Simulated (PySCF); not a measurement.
B(F)3(NH3) (BF3H3N), SMILES B(F)(F)F.N (of its parts, which are bonded in the computed structure), neutral, multiplicity 1. Atoms are numbered in the order given.

```xyz
8

B      0.0000     0.0000     0.2141
F      1.1486     0.6631     0.5412
F      0.0000    -1.3263     0.5412
F     -1.1486     0.6631     0.5412
N      0.0000     0.0000    -1.4624
H     -0.8293    -0.4788    -1.8154
H      0.8293    -0.4788    -1.8154
H      0.0000     0.9576    -1.8154
```

The structure is a stationary point at PBE0-D3(BJ)/def2-SVP. The isomer is the one that the SMILES or the coordinates give; other isomers of the formula were not compared.

Calculation: PBE0/pcSseg-1 (PySCF).

GIAO shieldings, no solvent; atoms alike by connectivity are averaged. δ = σ(ref) − σ: ¹¹B against BF3 (σ = 88.8 ppm); ¹⁹F against CFCl3 (σ = 167.2 ppm); ¹⁵N against NH3 (σ = 267.4 ppm); ¹H against TMS (σ = 31.56 ppm), references at their B3LYP-D3(BJ)/def2-TZVP geometries, non-relativistic.

Q: Estimate the chemical shifts. (Estimate from the structure and the level; the computed values follow.)

A: 
```json
[
 {"nucleus": "¹¹B", "atoms": "B1", "count": "1", "δ (ppm)": "-13.8"},
 {"nucleus": "¹⁹F", "atoms": "F2, F3, F4", "count": "3", "δ (ppm)": "-169.0"},
 {"nucleus": "¹⁵N", "atoms": "N5", "count": "1", "δ (ppm)": "56.6"},
 {"nucleus": "¹H", "atoms": "H6, H7, H8", "count": "3", "δ (ppm)": "2.64"}
]
```
